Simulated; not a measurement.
Sb, configuration [Kr] 4d10 5s2 5p3 (the NIST ground configuration).

All-electron calculation, scalar-relativistic Kohn-Sham, PBE, spin-polarised, spherical densities, finite nucleus; open shells are filled with parallel spins first (spin-orbit coupling, left out, can overturn this in heavy ions); Fermi nuclear charge, rms radius 4.6802 fm. Program: a radial shooting solver on a logarithmic mesh with Libxc functionals.

Energy parts (eV):
total: -176365.740
kinetic: 184448.561
electron-nucleus: -426552.232
Hartree: 70368.396
exchange-correlation: -4630.466

Orbitals (lengths in bohr, moments of r in powers of bohr; r(max) is where P^2 peaks):
orbital  occ.  eigenvalue (eV)     <r^2>   r(max)
1s up       1        -30303.43  0.001094  0.01835
1s down     1        -30303.37  0.001094  0.01835
2s up       1        -4611.101   0.01773   0.1037
2s down     1        -4611.080   0.01773   0.1037
2p up       3        -4139.718   0.01401  0.08305
2p down     3        -4139.672   0.01401  0.08305
3s up       1        -903.8008    0.1249   0.2999
3s down     1        -903.7504    0.1249   0.2999
3p up       3        -750.1226    0.1254   0.2934
3p down     3        -750.0648    0.1254   0.2934
3d up       5        -515.5901    0.1106   0.2443
3d down     5        -515.5365    0.1106   0.2443
4s up       1        -148.5899    0.7074   0.7227
4s down     1        -148.4665    0.7071   0.7228
4p up       3        -101.5570    0.8301   0.7624
4p down     3        -101.4258    0.8284   0.7626
4d up       5         -33.3468     1.266   0.8471
4d down     5         -33.0748     1.244   0.8468
5s up       1         -13.4256     5.680    1.913
5s down     1         -11.5917     5.605    1.878
5p up       3          -5.4668     9.585    2.350
5p down     0          -3.5281     10.30    2.329

The highest occupied level is 5p up at -5.467 eV. The density falls to 0.001 e/bohr^3 at r = 4.66 bohr. The electron density at the nucleus is 2.151e+05 e/bohr^3 (large components only). Summed over all electrons, <r^2> = 61.21 bohr^2, which gives a Langevin (diamagnetic) susceptibility term of -48.5 x 10^-6 cm^3/mol.

The calculation behind this needed 0.28 s (wall time) on one thread (processor not recorded).
